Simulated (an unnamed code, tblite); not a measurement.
Cost and result up the ladder for `C[SiH2][SiH2][SiH2][SiH2][SiH2][SiH2][SiH2][SiH2]C` (32 atoms). The state is a singlet with charge 0. Geometry: PBE-D4/def2-SVP.

```tsv
atom	x (Å)	y (Å)	z (Å)
C1	-1.4410	-4.3228	3.0958
Si2	-3.1319	-3.4697	3.1701
Si3	-2.8918	-1.1475	3.4996
Si4	-2.2611	-0.1155	1.4809
Si5	-0.3179	-1.0931	0.5816
Si6	0.2881	0.0138	-1.4030
Si7	0.5302	2.3204	-1.0041
Si8	1.0425	3.4001	-3.0305
Si9	3.0174	2.4411	-3.8828
C10	4.4004	2.5365	-2.5895
H11	-0.8793	-4.1608	4.0372
H12	-0.8332	-3.9276	2.2581
H13	-1.5647	-5.4145	2.9487
H14	-3.9548	-4.0450	4.2961
H15	-3.8946	-3.6986	1.8892
H16	-1.8193	-0.8844	4.5288
H17	-4.1760	-0.5334	4.0005
H18	-3.3719	-0.2554	0.4705
H19	-2.0053	1.3564	1.6869
H20	0.8058	-0.9846	1.5815
H21	-0.5622	-2.5591	0.3206
H22	1.5716	-0.5425	-1.9680
H23	-0.8007	-0.1958	-2.4248
H24	1.6537	2.5210	-0.0170
H25	-0.7338	2.8569	-0.3820
H26	1.2125	4.8832	-2.8078
H27	-0.1062	3.1956	-3.9855
H28	2.7305	1.0039	-4.2374
H29	3.4311	3.1505	-5.1484
H30	4.1159	1.9947	-1.6649
H31	5.3340	2.0856	-2.9823
H32	4.6120	3.5905	-2.3181
```

The unnamed code on 6 threads of Intel Xeon on a shared host; xTB runs through tblite. Times are rough, summed over both states, and most runs start from the orbitals of an earlier one. PBE0-D4/def2-SVP serves as the yardstick here, not as an exact answer. The other state is a triplet.

The xTB rows come from tblite.

xTB has no spin-polarisation term.

```
           level  functions  wall time  vertical triplet (eV)  difference from PBE0-D4/def2-SVP (eV)
        GFN2-xTB        102          -                   3.25                                  -2.17
        GFN1-xTB        124          -                   3.06                                  -2.37
 PBE-D4/def2-SVP        282       59 s                   4.97                                  -0.45
PBE0-D4/def2-SVP        282       85 s                   5.42                                   0.00
```

Wall times with 32 atoms in the input: PBE-D4/def2-SVP single point in the unnamed code (2 runs), 9 to 50 s each on 6 threads; PBE0-D4/def2-SVP single point in the unnamed code (2 runs), 17 to 68 s each on 6 threads. They ran on Intel Xeon at 2.5 GHz. Each time covers all that its run computed. The machines were shared with other jobs. The unnamed code was a development build.
